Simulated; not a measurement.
Cf11+, 87 electrons, occupied as [Hg] 5f5 6p2.

Calculated with a radial shooting solver on a logarithmic mesh with Libxc functionals: Dirac Kohn-Sham, PBE, spin-unpolarised, spherical densities, finite nucleus; open shells fill j = l - 1/2 first; Fermi nuclear charge, rms radius 5.84 fm (estimated from 0.836 A^(1/3) + 0.57 fm).

Energy parts (hartree):
| part | energy |
|---|---|
| total | -33044.0689 |
| kinetic | 41954.1975 |
| electron-nucleus | -86086.7384 |
| Hartree | 11620.6833 |
| exchange-correlation | -532.2113 |

Orbitals (lengths in bohr, moments of r in powers of bohr; r(90%) holds 90 % of the orbital's charge):
| orbital | occ. | eigenvalue (hartree) | <r> | <r^4> | r(90%) | <r^2> |
|---|---|---|---|---|---|---|
| 1s1/2 | 2 | -4971.853 | 0.01240 | 1.392e-07 | 0.0231 | 0.0002182 |
| 2s1/2 | 2 | -957.0675 | 0.05117 | 0.00001824 | 0.0814 | 0.003177 |
| 2p1/2 | 2 | -926.4448 | 0.04100 | 0.00001018 | 0.0700 | 0.002152 |
| 2p3/2 | 4 | -732.9351 | 0.05209 | 0.00002157 | 0.0848 | 0.003309 |
| 3s1/2 | 2 | -251.4381 | 0.1336 | 0.0006473 | 0.198 | 0.02061 |
| 3p1/2 | 2 | -237.1564 | 0.1250 | 0.0005408 | 0.190 | 0.01836 |
| 3p3/2 | 4 | -191.8327 | 0.1448 | 0.0009322 | 0.217 | 0.02440 |
| 3d3/2 | 4 | -169.2246 | 0.1244 | 0.0005800 | 0.193 | 0.01815 |
| 3d5/2 | 6 | -160.3824 | 0.1301 | 0.0006747 | 0.201 | 0.01974 |
| 4s1/2 | 2 | -71.29798 | 0.2886 | 0.01271 | 0.413 | 0.09422 |
| 4p1/2 | 2 | -64.67460 | 0.2857 | 0.01269 | 0.414 | 0.09310 |
| 4p3/2 | 4 | -52.47334 | 0.3238 | 0.02060 | 0.467 | 0.1191 |
| 4d3/2 | 4 | -41.96338 | 0.3180 | 0.02079 | 0.470 | 0.1165 |
| 4d5/2 | 6 | -39.77195 | 0.3290 | 0.02364 | 0.486 | 0.1245 |
| 4f5/2 | 6 | -25.93385 | 0.3127 | 0.02254 | 0.481 | 0.1138 |
| 4f7/2 | 8 | -25.33241 | 0.3180 | 0.02396 | 0.488 | 0.1175 |
| 5s1/2 | 2 | -21.32835 | 0.5878 | 0.2076 | 0.828 | 0.3862 |
| 5p1/2 | 2 | -18.61205 | 0.6056 | 0.2394 | 0.859 | 0.4116 |
| 5p3/2 | 4 | -15.46418 | 0.6825 | 0.3843 | 0.967 | 0.5222 |
| 5d3/2 | 4 | -11.43593 | 0.7411 | 0.5640 | 1.07 | 0.6210 |
| 5d5/2 | 6 | -10.95181 | 0.7653 | 0.6400 | 1.10 | 0.6619 |
| 6s1/2 | 2 | -7.95629 | 1.178 | 3.221 | 1.64 | 1.539 |
| 6p1/2 | 2 | -6.99472 | 1.253 | 4.160 | 1.75 | 1.743 |
| 5f5/2 | 5 | -6.39106 | 0.9375 | 1.622 | 1.40 | 1.011 |
| 5f7/2 | 0 | -6.30343 | 0.9515 | 1.715 | 1.42 | 1.041 |
| 6p3/2 | 0 | -6.21851 | 1.392 | 6.277 | 1.94 | 2.149 |
| 6d3/2 | 0 | -4.86909 | 1.596 | 11.00 | 2.24 | 2.832 |
| 6d5/2 | 0 | -4.75512 | 1.635 | 12.08 | 2.29 | 2.971 |
| 7s1/2 | 0 | -4.15464 | 2.092 | 30.85 | 2.87 | 4.837 |

The highest occupied level is 5f5/2 at -173.91 eV. The density falls to 0.001 e/bohr^3 at r = 2.47 bohr. Summed over all electrons, <r^2> = 25.84 bohr^2, which gives a Langevin (diamagnetic) susceptibility term of -20.5 x 10^-6 cm^3/mol. For comparison, the ionisation energy in NIST's Atomic Spectra Database is 201 eV (theoretical). In exact Kohn-Sham theory the highest level is minus the ionisation energy, but local and semilocal functionals leave it too shallow, through self-interaction and a potential that decays too fast; potentials with the right tail come closer. The electron density at the nucleus is 1.028e+07 e/bohr^3.

Beside tabulated values, note that spin-unpolarised runs miss the spin-polarisation part of the exchange energy of open shells.

Timing: the calculation behind this needed 0.17 s (wall time) on one thread (processor not recorded).
